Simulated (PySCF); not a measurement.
In(H)(F)2(SH2) (F2H3InS), SMILES S.[F][InH][F] (of its parts, which are bonded in the computed structure), neutral, multiplicity 1.

Geometry optimised at PBE0-D3(BJ)/def2-SVP. The def2 effective core potentials stand for the cores of In; spin–orbit coupling is left out.

Computed with M06-2X/def2-TZVP (PySCF).

Symmetry labels are those of the subgroup Cs that the program uses (full group Cs).

Q: List the valence orbital energies around the gap with their symmetry. (An estimate is asked for; the answer gives what the named calculation found.)

A: 
```tsv
orbital	symmetry	energy (eV)
HOMO−7	A'	-13.32
HOMO−6	A"	-12.64
HOMO−5	A'	-12.58
HOMO−4	A'	-12.22
HOMO−3	A"	-12.12
HOMO−2	A"	-12.02
HOMO−1	A'	-11.15
HOMO	A'	-10.26
LUMO	A'	-0.34
LUMO+1	A'	-0.17
LUMO+2	A"	0.29
LUMO+3	A"	0.80
```
